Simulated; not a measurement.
Question: These are the eigenvalues of the occupied orbitals of an atom or ion with whole-number occupations (eV). Calculated with a radial shooting solver on a logarithmic mesh with Libxc functionals: Dirac Kohn-Sham, PBE, spin-unpolarised, spherical densities, point nucleus.

| orbital | eigenvalue |
|---|---|
| 1s1/2 | -125347.7 |
| 2s1/2 | -23705.04 |
| 2p1/2 | -22872.49 |
| 2p3/2 | -18373.49 |
| 3s1/2 | -6052.598 |
| 3p1/2 | -5675.901 |
| 3p3/2 | -4630.377 |
| 3d3/2 | -4045.084 |
| 3d5/2 | -3837.096 |
| 4s1/2 | -1578.547 |
| 4p1/2 | -1407.545 |
| 4p3/2 | -1130.534 |
| 4d3/2 | -861.7280 |
| 4d5/2 | -811.3860 |
| 4f5/2 | -457.6138 |
| 4f7/2 | -444.1336 |
| 5s1/2 | -363.0518 |
| 5p1/2 | -295.1642 |
| 5p3/2 | -227.0644 |
| 5d3/2 | -128.2102 |
| 5d5/2 | -118.0627 |
| 6s1/2 | -61.1861 |
| 6p1/2 | -41.2316 |
| 6p3/2 | -30.0902 |
| 5f5/2 | -13.8337 |
| 7s1/2 | -10.3419 |

Which element is it, and in what charge state? The configuration may be excited. Open shells, if any, fill j = l - 1/2 first.

Answer: Z = 95, americium, charge +1: Am+ in [Rn] 5f6 7s2. The list shows which subshells hold electrons but not how many an open one holds; the 1s level, -4606.4 hartree, gives Z - s = 96.0 by -(Z - s)^2/2, which with screening and relativity narrows Z to a few neighbours, and the depths of the outer levels then fix element, charge and occupations together.

Timing: the run behind this needed 0.31 s (wall time) on one thread (processor not recorded).
